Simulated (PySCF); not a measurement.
## Deuteron quadrupole couplings in `CC(C)[Si]([SiH3])([SiH3])[SiH3]`

C₃H₁₆Si₄.
Cartesian coordinates in Å at the PBE0-D3(BJ)/def2-SVP level; atoms count from 1:
```
atom  x, y, z in Å
C1     1.9652   -1.6250   -0.3644
C2     1.4681   -0.2183   -0.6885
C3     2.3493    0.8590   -0.0606
Si4   -0.3685    0.0051   -0.1903
Si5   -0.6530   -0.2152    2.1287
Si6   -1.7305   -1.5993   -1.2263
Si7   -1.1590    2.1223   -0.8162
H8     1.9192   -1.8301    0.7181
H9     1.3730   -2.4027   -0.8713
H10    3.0155   -1.7514   -0.6764
H11    1.4793   -0.0861   -1.7863
H12    2.0251    1.8750   -0.3347
H13    2.3392    0.7966    1.0402
H14    3.3976    0.7461   -0.3848
H15   -0.2487   -1.5803    2.5925
H16   -2.0926   -0.0083    2.4802
H17    0.1629    0.7928    2.8769
H18   -1.5326   -1.5680   -2.7107
H19   -3.1697   -1.3150   -0.9337
H20   -1.4133   -2.9800   -0.7425
H21   -2.6263    2.2249   -0.5440
H22   -0.4625    3.2090   -0.0579
H23   -0.9289    2.3522   -2.2782
```

Level: PBE0/pcSseg-1 (PySCF, non-relativistic); Q(2H) = 0.00286 b; rigid geometry, the same for H and D, with no vibrational averaging.

**Question.** Rank these positions by the coupling χzz of a deuteron there, largest first.
A. H11 (methine hydrogen)
B. H20 (Si–H hydrogen)
C. H9 (methyl hydrogen)

**Answer.** C (196 kHz), A (190 kHz), B (95 kHz).

**Question.** Give the electric field gradient Vzz (the principal value of largest size), its asymmetry and the 2H coupling at each hydrogen.

**Answer.** 
| atom | bonded to | bond length (Å) | Vzz (au) | η | χzz (kHz) |
| --- | --- | --- | --- | --- | --- |
| H8 | C1 | 1.103 | 0.2874 | 0.03 | 193 |
| H9 | C1 | 1.101 | 0.2909 | 0.03 | 196 |
| H10 | C1 | 1.103 | 0.2888 | 0.02 | 194 |
| H11 | C2 | 1.106 | 0.2823 | 0.02 | 190 |
| H12 | C3 | 1.101 | 0.2908 | 0.03 | 195 |
| H13 | C3 | 1.103 | 0.2874 | 0.03 | 193 |
| H14 | C3 | 1.103 | 0.2886 | 0.02 | 194 |
| H15 | Si5 | 1.497 | 0.1411 | 0.01 | 95 |
| H16 | Si5 | 1.496 | 0.1415 | 0.01 | 95 |
| H17 | Si5 | 1.497 | 0.1412 | 0.01 | 95 |
| H18 | Si6 | 1.498 | 0.1408 | 0.01 | 95 |
| H19 | Si6 | 1.496 | 0.1415 | 0.01 | 95 |
| H20 | Si6 | 1.497 | 0.1411 | 0.01 | 95 |
| H21 | Si7 | 1.496 | 0.1415 | 0.01 | 95 |
| H22 | Si7 | 1.497 | 0.1411 | 0.01 | 95 |
| H23 | Si7 | 1.498 | 0.1409 | 0.01 | 95 |

**Question.** Average by the element that carries the hydrogen.

**Answer.** on C: 194 kHz over 7 positions, mean bond length 1.103 Å; on Si: 95 kHz over 9 positions, mean bond length 1.497 Å.

Geometry: PBE0-D3(BJ)/def2-SVP; no solvent, vibrations or thermal averaging. With a basis this small, the couplings can be 20 % off.

These values come from a run that also computed NMR shieldings. Time: 1.9 min (grids of density and orbitals included); peak memory 1.1 GiB. Hardware: Arm Neoverse N1, one thread, shared host with 64 logical CPUs at a one-minute load of 58.
